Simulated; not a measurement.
Gd5+, configuration [Kr] 4d10 4f6 5s2 5p4.5 5f0.5 (fractional occupations, a model configuration).

Method: Dirac Kohn-Sham, PBE, spin-unpolarised, spherical densities, finite nucleus; open shells fill j = l - 1/2 first; Fermi nuclear charge, rms radius 5.1569 fm; computed with a radial shooting solver on a logarithmic mesh with Libxc functionals.

Energy parts (hartree):
total: -11272.6312
kinetic: 12291.8464
electron-nucleus: -27549.7064
Hartree: 4232.7551
exchange-correlation: -247.5262

Orbitals (lengths in bohr, moments of r in powers of bohr; r(90%) holds 90 % of the orbital's charge):
orbital	occ.	eigenvalue (hartree)	r(90%)	small-component weight
1s1/2	2	-1841.473	0.0396	5.68e-02
2s1/2	2	-305.9577	0.144	1.26e-02
2p1/2	2	-290.6629	0.128	1.26e-02
2p3/2	4	-265.0918	0.137	1.17e-02
3s1/2	2	-69.74826	0.358	3.98e-03
3p1/2	2	-63.11571	0.351	3.92e-03
3p3/2	4	-57.87040	0.369	3.66e-03
3d3/2	4	-46.41088	0.341	3.54e-03
3d5/2	6	-45.26823	0.347	3.47e-03
4s1/2	2	-15.99200	0.793	1.27e-03
4p1/2	2	-13.40606	0.819	1.19e-03
4p3/2	4	-12.23281	0.861	1.10e-03
4d3/2	4	-7.96642	0.939	9.41e-04
4d5/2	6	-7.75296	0.954	9.17e-04
4f5/2	6	-2.69389	1.29	5.85e-04
4f7/2	0	-2.66303	1.31	5.77e-04
5s1/2	2	-4.00500	1.81	3.05e-04
5p1/2	2	-3.23290	1.98	2.59e-04
5p3/2	2.5	-3.03579	2.08	2.38e-04
5f5/2	0.5	-0.98095	4.35	6.98e-05
5f7/2	0	-0.97839	4.36	6.97e-05

The highest occupied level is 5f5/2 at -26.693 eV. The configuration is held as typed, so some empty levels lie below it. The electron density at the nucleus is 6.285e+05 e/bohr^3. Summed over all electrons, <r^2> = 32.13 bohr^2, which gives a Langevin (diamagnetic) susceptibility term of -25.4 x 10^-6 cm^3/mol.

The calculation behind this took 0.14 s (wall time) on one thread (processor not recorded).
